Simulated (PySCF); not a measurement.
Cards and structures have been mixed up. Pair them.

Structures:
1. `O[Si@@]1(C2CC2)C=CO1`
2. `FC(F)[C@@H]1CO[C@H](F)C1`
3. `CPc1ccc(C)cc1`

Card P (geometry GFN2-xTB):
* Rotational constants A, B, C: 3.650, 1.214, 1.142 GHz
* Static isotropic polarisability (B3LYP/def2-SVPD): 83.7 au
* Strongest line among the 8 lowest singlet transitions (TDDFT B3LYP/def2-SVPD): S2 at 5.94 eV (209 nm, f = 0.048)
* 13C chemical shifts (computed TMS as zero) by class (GIAO PBE0/pcSseg-1): 172.5 (1 C), 110.2 (1 C), 2.5 (1 C), 1.5 (1 C), -2.5 (1 C) ppm
* Isotropic shieldings of nuclei other than C and H, by class (GIAO PBE0/pcSseg-1): 157 (1 O), 286 (1 O), 348 (1 Si) ppm
* Lowest triplet excitation (Tamm–Dancoff) (TDA B3LYP/def2-SVPD): 3.83 eV

Card Q (geometry GFN2-xTB):
- Rotational constants A, B, C: 2.701, 1.189, 1.050 GHz
- Static isotropic polarisability (B3LYP/def2-SVPD): 63.1 au
- HOMO energy (B3LYP/def2-SVPD): -8.47 eV
- Lowest triplet excitation (Tamm–Dancoff) (TDA B3LYP/def2-SVPD): 7.55 eV
- Lowest singlet excitation (TDDFT B3LYP/def2-SVPD): 7.66 eV (162 nm, f = 0.001)
- Dipole moment (B3LYP/def2-SVPD): 2.44 D

Card R (geometry PBE0-D3(BJ)/def2-SVP):
* Rotational constants A, B, C: 3.785, 0.716, 0.665 GHz
* Static isotropic polarisability (PBE0/def2-SVPD): 122.8 au
* Isotropic shieldings of nuclei other than C and H, by class (GIAO B3LYP/pcSseg-1): 365 (1 P) ppm
* Point group: C1
* Lowest singlet excitation (TDDFT PBE0/def2-SVPD): 5.02 eV (247 nm, f = 0.070)
* Strongest line among the 10 lowest singlet transitions (TDDFT PBE0/def2-SVPD): S8 at 6.70 eV (185 nm, f = 0.444)

Each SMILES stands for a single optimised conformer of the isolated species, non-relativistic unless stated; the electronic structure was computed with PySCF and density fitting. NMR classes are plain means over equivalent atoms (diastereotopic ones count apart unless rotation or inversion swaps them), as if these changed places fast.

Question: Which card belongs to which structure?

Answer: P = 1, Q = 2, R = 3. What ties each card to its structure:
- 1 (card P), C5H8O2Si, monoisotopic mass 128.0 u, 8 heavy atoms: 5 C in 5 classes; the least shielded carbon (172.5 ppm) is a vinylic carbon bearing oxygen; an asymmetric top with C = 1.142 GHz, the highest such constant on the cards; polarisability 83.7 au for 68 electrons.
- 2 (card Q), C5H7F3O, monoisotopic mass 140.0 u, 9 heavy atoms: an asymmetric top with C = 1.050 GHz; polarisability 63.1 au for 72 electrons; dipole 2.44 D.
- 3 (card R), C8H11P, monoisotopic mass 138.1 u, 9 heavy atoms: an asymmetric top with C = 0.665 GHz, the lowest such constant on the cards; polarisability 122.8 au for 74 electrons.

Wall-clock times: B3LYP/pcSseg-1 NMR shielding (20 atoms), 32 s; PBE0/pcSseg-1 NMR shielding (16 atoms), 52 s; TDDFT B3LYP/def2-SVPD (2 runs, 16 atoms), 1.7 to 1.9 min each; PBE0-D3(BJ)/def2-SVP geometry optimisation (20 atoms), 4.1 min; TDDFT PBE0/def2-SVPD (20 atoms), 6.1 min. They ran on one thread of Arm Neoverse N1 or Arm Neoverse V2. The times give a sense of scale, and aren't a controlled comparison. The hosts were shared with other jobs, which can slow a run.
